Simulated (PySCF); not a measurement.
Compound: C₄H₃F₃S.
Geometry (GFN2-xTB, Å), atoms numbered from 1 in this order:
```
atom  x, y, z in Å
F1     1.8058    1.3743   -0.8071
C2     1.7758    0.3548    0.0413
F3     2.9227    0.2423    0.6894
C4     0.7214   -0.4407    0.1734
F5     0.7755   -1.4531    1.0593
C6    -0.5759   -0.2945   -0.5576
C7    -1.6661    0.1470    0.3711
S8    -2.6906    1.3417    0.0394
H9    -0.4680    0.4108   -1.3817
H10   -0.8524   -1.2776   -0.9577
H11   -1.7426   -0.4022    1.3043
```

Computed with PBE0/def2-SVPD in PySCF (dipole) on a GFN2-xTB geometry, gas phase.

Masses are those of the commonest isotopes; rigid-rotor values at the optimised geometry. The values belong to one conformer with, in the numbering `[F:1][C:2]([F:3])=[C:4]([F:5])[CH2:6][CH:7]=[S:8]`, C2–C4–C6–C7 -110°, C4–C6–C7–S8 133°.

(1) What are A, B and C (GHz)?

(2) Classify the top.

(3) What does the inertial defect say?

(4) List the rotational levels J(Ka,Kc) to J = 4 (MHz).

(5) Which types of transition are allowed, and where do some lines up to J = 5 fall?

(6) Estimate the classical rotational partition function at 100 K, 200 K and 298.15 K.

Answers

(1) Ia = 164.76, Ib = 591.79, Ic = 703.39 u·Å²; 505379 MHz·u·Å²/I gives 3067, 854.0 and 718.5 MHz, that is A = 3.0674, B = 0.8540, C = 0.7185 GHz.

(2) An asymmetric top. Ray's parameter κ = (2B − A − C)/(A − C) = -0.885; −1 is the prolate and +1 the oblate limit.

(3) Not planar: Δ = Ic − Ia − Ib = -53.16 u·Å². For a rigid frame Δ = −2 Σ m c², so Σ m c² = 26.58 u·Å² lies off the ab plane: 5.17 from hydrogen and 21.41 from heavier atoms. The atom farthest from that plane is 1.72 Å away.

(4) Above 0(0,0):
J = 1: 1(0,1) 1572, 1(1,1) 3786, 1(1,0) 3921
J = 2: 2(0,2) 4711, 2(1,2) 6795, 2(1,1) 7202, 2(2,1) 13842, 2(2,0) 13848
J = 3: 3(0,3) 9405, 3(1,3) 11306, 3(1,2) 12119, 3(2,2) 18560, 3(2,1) 18590, 3(3,1) 29969, 3(3,0) 29969
J = 4: 4(0,4) 15635, 4(1,4) 17313, 4(1,3) 18667, 4(2,3) 24845, 4(2,2) 24934, 4(3,2) 36271, 4(3,1) 36272, 4(4,1) 52228, 4(4,0) 52228
The levels of one J sum to (2J + 1)J(J + 1)(A + B + C)/3.

(5) The dipole components are |μa| = 0.25 D, |μb| = 0.82 D, |μc| = 1.22 D. Intensities carry the squares of the components, which stand as 0.04 : 0.45 : 1.00 (a : b : c). Some lines, for components of 0.1 D or more:

| type | branch | J(Ka,Kc) | MHz | lower level (cm⁻¹) |
| --- | --- | --- | --- | --- |
| a | Q | 3(1,2) ← 3(1,3) | 813 | 0.377 |
| b | Q | 2(1,1) ← 2(0,2) | 2490 | 0.157 |
| b | Q | 5(1,4) ← 5(0,5) | 3460 | 0.780 |
| b | Q | 3(2,2) ← 3(1,3) | 7254 | 0.377 |
| a | R | 5(4,2) ← 4(4,1) | 7876 | 1.742 |
| a | R | 5(2,3) ← 4(2,2) | 7966 | 0.832 |
| c | R | 4(1,3) ← 3(0,3) | 9262 | 0.314 |
| c | Q | 5(3,3) ← 5(2,3) | 11251 | 1.097 |
| b | Q | 3(3,0) ← 3(2,1) | 11380 | 0.620 |
| b | Q | 4(3,2) ← 4(2,3) | 11426 | 0.829 |
| b | Q | 5(3,3) ← 5(2,4) | 11458 | 1.091 |
| b | Q | 4(4,1) ← 4(3,2) | 15958 | 1.210 |
| c | R | 3(3,0) ← 2(2,0) | 16121 | 0.462 |
| c | R | 3(3,1) ← 2(2,1) | 16127 | 0.462 |
| b | R | 4(4,0) ← 3(3,1) | 22259 | 1.000 |

(6) Point group C1, symmetry number σ = 1; q = (√π/σ)·√((kT/h)³/(ABC)), k/h = 20836.6 MHz/K: 123000 at 100 K, 348000 at 200 K, 633000 at 298.15 K.

No frequency check. These are rigid-rotor constants of the computed structure; measured ground-state constants (B0) also hold zero-point vibration.

On an Arm Neoverse V1 with one thread, shared host with 64 logical CPUs at a one-minute load of 30, this took 25 s and 0.90 GiB of memory at its peak. This is the PBE0/def2-SVPD job that gave the dipole, with the excitations it also computed.
